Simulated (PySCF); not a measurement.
Spectrum to structure. Theory: TDDFT PBE0/def2-SVPD, vertical, gas phase, core orbitals frozen in the response in PySCF 2.14.0, density-fitted response routines. Geometries: GFN2-xTB, one conformer each.

```
state  E (eV)       f   main configurations (H = HOMO, L = LUMO)
   S1    5.79  0.0014                                H-2→L (78%)
   S2    6.10  0.0027                                  H→L (88%)
   S3    6.33  0.0052    H→L+1 (51%), H-1→L (32%), H-1→L+1 (11%)
   S4    6.39  0.0092    H-1→L (53%), H-1→L+1 (20%), H→L+1 (17%)
   S5    7.03   0.035                   H→L+2 (58%), H→L+3 (23%)
   S6    7.12   0.088  H-1→L+1 (37%), H-2→L+1 (24%), H→L+3 (15%)
```

Triplets computed (Tamm–Dancoff): 4.42, 5.25 eV.

Task: Which candidate is it? All have the formula C6H8O3.
A. `C1C(OC=C1COC)=O`
B. `O1C=C(OC=O)CCC1`
C. `OC([C@@H]1[C@@H](OC1)C=C)=O`
D. `CC1=COC=C(CO)O1`
E. `C[C@@H]1OCC=C1C(=O)O`

Result: C. Its S1, at 5.79 eV, is the highest among the candidates; the nearest of the others has S1 at 5.50 eV. S1 is HOMO-2→LUMO (78%). Löwdin shares by element: HOMO carbon 40% or more, oxygen 33% or more (atoms not listed hold the other 27%); LUMO carbon 38% or more, oxygen 37% or more (atoms not listed hold the other 25%). At the same level the other candidates give, for their lowest levels:
- `O=COC1=COCCC1`: 5.23 eV (f 0.141); 5.72 eV (f 0.005); 5.91 eV (f 0.006); 6.51 eV (f 0.045); 6.58 eV (f 0.009); T1 3.93 eV; HOMO -6.42, LUMO -0.32 eV
- `CC1=COC=C(CO)O1`: 4.23 eV (f 0.004); 4.94 eV (f 0.011); 5.24 eV (f 0.004); 5.71 eV (f 0.003); 6.04 eV (f 0.002); T1 3.19 eV; HOMO -5.57, LUMO -0.01 eV
- `C[C@@H]1OCC=C1C(=O)O`: 4.59 eV (f 0.057); 4.84 eV (f 0.007); 6.14 eV (f 0.196); 6.59 eV (f 0.008); 6.73 eV (f 0.007); T1 3.43 eV; HOMO -7.22, LUMO -1.62 eV
- `COCC1=COC(=O)C1`: 5.50 eV (f 0.008); 5.62 eV (f 0.119); 6.26 eV (f 0.002); 6.61 eV (f 0.007); 6.98 eV (f 0.125); T1 3.95 eV; HOMO -7.26, LUMO -0.67 eV

Conformer computed: `[CH2:1]=[CH:2][C@@H:3]1[O:4][CH2:5][C@@H:6]1[C:7](=[O:8])[OH:9]`: C1–C2–C3–O4 3°, C5–C6–C7–O8 -6°, H–O9–C7–C6 179°.

Cost: 5 timed runs behind this (TDDFT PBE0/def2-SVPD; inputs of 17 atoms) took 38 to 99 s of wall time each (median 62 s), on one thread of various Arm Neoverse and Intel Xeon processors. The hosts were shared, so the times are rough.
